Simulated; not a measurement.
# Two structures, one formula

The two ends of one reaction step of CH$_{8}$F$_{2}$OSi$_{2}$, singlet (PBE0-D4/def2-TZVP).

A:

Si1  (-0.415, -0.043, -0.882)
Si2  (0.991, -1.270, 0.537)
F3  (-1.046, -1.043, -1.958)
F4  (-1.684, 0.558, -0.092)
C5  (0.384, 1.361, -1.781)
H6  (-0.986, 0.317, 3.242)
O7  (-1.166, -0.341, 2.567)
H8  (1.634, -0.381, 1.537)
H9  (0.306, -2.419, 1.170)
H10  (2.066, -1.788, -0.361)
H11  (-0.338, 1.851, -2.439)
H12  (1.218, 1.002, -2.388)
H13  (0.769, 2.102, -1.077)
H14  (-1.733, 0.095, 1.924)
(Å)

B:

```json
{"atom": "Si1", "x (Å)": "-1.4528", "y (Å)": "0.5108", "z (Å)": "-0.4673"}
{"atom": "Si2", "x (Å)": "1.8060", "y (Å)": "-1.6618", "z (Å)": "0.9916"}
{"atom": "F3", "x (Å)": "-1.0879", "y (Å)": "-1.0388", "z (Å)": "-0.4322"}
{"atom": "F4", "x (Å)": "-2.7702", "y (Å)": "0.5853", "z (Å)": "-1.3534"}
{"atom": "C5", "x (Å)": "-0.0978", "y (Å)": "1.4913", "z (Å)": "-1.2104"}
{"atom": "H6", "x (Å)": "1.1350", "y (Å)": "-0.5005", "z (Å)": "1.6301"}
{"atom": "O7", "x (Å)": "-1.7610", "y (Å)": "1.0388", "z (Å)": "1.0328"}
{"atom": "H8", "x (Å)": "3.1173", "y (Å)": "-1.8851", "z (Å)": "1.6545"}
{"atom": "H9", "x (Å)": "0.9653", "y (Å)": "-2.8743", "z (Å)": "1.1386"}
{"atom": "H10", "x (Å)": "2.0336", "y (Å)": "-1.3714", "z (Å)": "-0.4465"}
{"atom": "H11", "x (Å)": "0.1347", "y (Å)": "1.1265", "z (Å)": "-2.2127"}
{"atom": "H12", "x (Å)": "0.8037", "y (Å)": "1.4196", "z (Å)": "-0.5992"}
{"atom": "H13", "x (Å)": "-0.3823", "y (Å)": "2.5429", "z (Å)": "-1.2824"}
{"atom": "H14", "x (Å)": "-2.4434", "y (Å)": "0.6169", "z (Å)": "1.5565"}
```

Program: an electronic-structure code. Basis: def2-TZVPP. Cores are frozen in the correlated methods. B3LYP uses VWN-RPA correlation.

**Question.** Which structure is lower at CCSD(T), and by how much? (To be estimated.)

**Answer.** By the calculation: B, by 1.335 eV (electronic energy, against the other). By their contacts, A is a complex of CH₆F₂Si₂ ([CH3][Si]([F])([F])[SiH3]) + H₂O and B is a complex of CH₄F₂OSi ([CH3][Si]([OH])([F])[F]) + SiH₄.

All methods give the same order:

| method | E(B) − E(A) (eV) |
| --- | --- |
| SPW92 | -1.076 |
| PBE-D4 | -1.050 |
| BLYP-D4 | -1.205 |
| r2SCAN-D4 | -1.279 |
| B97M-V | -1.308 |
| PBE0-D4 | -1.155 |
| B3LYP-D4 | -1.279 |
| r2SCAN0-D4 | -1.322 |
| BHLYP-D4 | -1.387 |
| CAM-B3LYP-D4 | -1.353 |
| wB97X-V | -1.279 |
| wB97M-V | -1.334 |
| B2PLYP | -1.352 |
| PBE-QIDH | -1.296 |
| RPA on PBE | -1.337 |
| HF | -1.615 |
| MP2 | -1.387 |
| CCSD | -1.375 |
| CCSD(T) | -1.335 |

The T1 diagnostic stays at or below 0.012.

Labels in which every atom is bracketed show which atoms are joined, not bond orders.

For scale, one of the runs: CCSD(T)/def2-TZVPP, 320 basis functions, launched by `dft run in.yaml --threads 4 --pin off --events-out ev --progress --plain --max-ram 41984MiB --backend cuda --devices 0, --max-vram 37GiB`. Hardware: 4 CPU threads of an AMD EPYC 7R13 and a share of one NVIDIA H100, shared host. Wall time 4.5 s; peak host memory 0.86 GiB.
